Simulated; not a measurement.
C$_{2}$H$_{6}$BFSi, SMILES `B[Si@@H]1C[C@H]1F` from Hartree–Fock to CCSD(T)

Cartesian coordinates in Å:
```
B -1.707 0.778 -0.989
Si -0.604 0.248 0.529
C 1.292 0.282 0.345
C 0.738 -1.073 0.134
F 1.032 -2.007 1.083
H -2.846 1.121 -0.895
H -1.210 0.726 -2.076
H -1.013 0.206 1.949
H 1.736 0.792 -0.502
H 1.813 0.425 1.286
H 0.769 -1.498 -0.865
```

Total charge 0; spin multiplicity 1. The geometry is a stationary point of PBE0-D4/def2-TZVP. Frozen core, restricted reference. CBS rows extrapolate triple and quadruple zeta; past MP2 they add the triple-zeta difference.

```json
{"basis": "def2-TZVPP", "HF (Eh)": "-492.28080", "MP2 corr.": "-0.80525", "CCSD corr.": "-0.85075", "(T)": "-0.03438", "CCSD(T) total": "-493.16593"}
{"basis": "def2-QZVPP", "HF (Eh)": "-492.29867", "MP2 corr.": "-0.86565", "CCSD corr.": "–", "(T)": "–", "CCSD(T) total": "–"}
{"basis": "CBS(def2)", "HF (Eh)": "-492.30113", "MP2 corr.": "-0.91038", "CCSD corr.": "-0.95588", "(T)": "as TZ", "CCSD(T) total": "-493.29139"}
```

Wall-clock times of runs on this molecule (11 atoms): PBE0-D4/def2-TZVPP single point, 2.7 s; MP2/def2-QZVPP single point, 22 s; PBE0-D4/def2-TZVP relaxation, 36 s; CCSD(T)/def2-TZVPP single point, 2.3 min. They ran on 4 threads of Arm Neoverse V1. The hosts were shared with other jobs. The program was a development build.
